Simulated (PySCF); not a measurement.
The group X on allenyl-X is varied. All species are isolated molecules in the gas phase. One relaxed conformer stands for each flexible species; it need not be the lowest. Strings in code marks are SMILES.

Computed with PBE-D3(BJ)/def2-TZVP // PBE0-D3(BJ)/def2-TZVP run with PySCF 2.14.0. Excitations are Tamm–Dancoff values on a coarser integration grid. The basis has no diffuse functions, so Rydberg states are missing or too high.

A: X = fluoro
B: X = ethyl
C: X = chloro (`C=C=CCl`)
D: X = amino
E: X = methylamino (`C=C=CNC`)
F: X = fluoromethyl (`C(C=C=C)F`)

Q: Which member has the lowest HOMO–LUMO gap?

A: E (3.84 eV); next is D (3.98 eV).
